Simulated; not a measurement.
One change: `B[SiH](C)[SiH3]` becomes `C[SiH](F)[SiH3]`.

PBE0-D4/def2-TZVP geometries, multiplicity 1.

```csv
property,`B[SiH](C)[SiH3]`
size of the dipole moment (PBE/def2-TZVPP) / D,1.01
zero-point energy (PBE0-D4/def2-TZVP) / kJ/mol,236.8
HOMO energy (B3LYP/def2-TZVPP) / eV,-7.43
LUMO energy (ωB97M-V/def2-TZVPP) / eV,-0.47
HOMO–LUMO gap (B3LYP/def2-TZVPP) / eV,4.89
LUMO energy (PBE0/def2-TZVPP) / eV,-2.35
```

(1) What does the change do to each property? (Best estimate.)

Answers

(1) Computed: 
```csv
property,`C[SiH](F)[SiH3]`,shift
size of the dipole moment (PBE/def2-TZVPP) / D,1.56,0.55
zero-point energy (PBE0-D4/def2-TZVP) / kJ/mol,191.7,-45.1
HOMO energy (B3LYP/def2-TZVPP) / eV,-7.89,-0.46
LUMO energy (ωB97M-V/def2-TZVPP) / eV,1.56,2.03
HOMO–LUMO gap (B3LYP/def2-TZVPP) / eV,7.49,2.60
LUMO energy (PBE0/def2-TZVPP) / eV,-0.22,2.13
```

With PBE0 the HOMO falls by 0.46 eV and the LUMO rises by 2.13 eV, so the gap widens by about 2.59 eV. PBE moves the HOMO by -0.34 eV and ωB97M-V by -0.50 eV. The zero-point energy changes by -45.1 kJ/mol with -6 modes. Dipoles are sizes alone; their direction can turn.

B3LYP here is the variant with VWN-RPA as its local correlation; programs differ in this.

Positive LUMOs are unbound, so they and the gaps depend on the basis.

Wall-clock times of runs on species here (11 to 13 atoms): PBE0-D4/def2-TZVPP single point (2 runs), 2 to 3.3 s each; PBE0-D4/def2-TZVP vibrational analysis (2 runs), 1.7 to 2.6 min each. They ran on 4 threads of Arm Neoverse V1 or Intel Xeon Platinum 8488C. The hosts were shared, so the times are rough. The program was a development build.
